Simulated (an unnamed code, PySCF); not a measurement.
Mean bond length (Å) of eight silicon and germanium compounds: PBE-D3(BJ) beside TPSSh-D3(BJ), computed with the unnamed code and PySCF for isolated molecules in the bases named; differences from unrounded values. The eight are the first of their class met in an unordered collection, after screening for sound electronic states; none was chosen by its value. Each level has its own optimised geometry.

```csv
molecule,basis,TPSSh-D3(BJ),PBE-D3(BJ),difference
"C3H7ClOSi, SMILES C=C(Cl)[Si@@H](C)O",def2-SVP,1.374,1.381,0.007
"CH4ClFOSi2, SMILES Cl[Si@H](F)C([SiH3])=O",def2-SVP,1.637,1.650,0.013
"Si(F)(Me)2(SH) (C₂H₇FSSi), SMILES C[Si](C)(F)S",def2-SVP,1.409,1.416,0.007
"C2H7NSSi, SMILES [Si](N(C)C)S (connectivity only; charge and spin as stated), neutral, multiplicity 1",def2-SVP,1.347,1.354,0.008
"C2H8FNSi2, SMILES [Si@H]1([Si@H](F)NC1)C",def2-SVP,1.466,1.474,0.008
"C3H8O2Si, SMILES OC[SiH]1COC1",def2-SVP,1.367,1.375,0.007
"C₃H₉FOSi, SMILES COC[Si@@H](F)C",def2-SVP,1.325,1.332,0.007
"Ge(H)3(NMe2) (C2H9GeN), SMILES [N](C)([GeH3])C",def2-SVP,1.335,1.343,0.008
```

PBE-D3(BJ) lies below TPSSh-D3(BJ) in 0 and above it in 8 of the eight; the mean signed difference is 0.008 and the largest 0.013 Å.
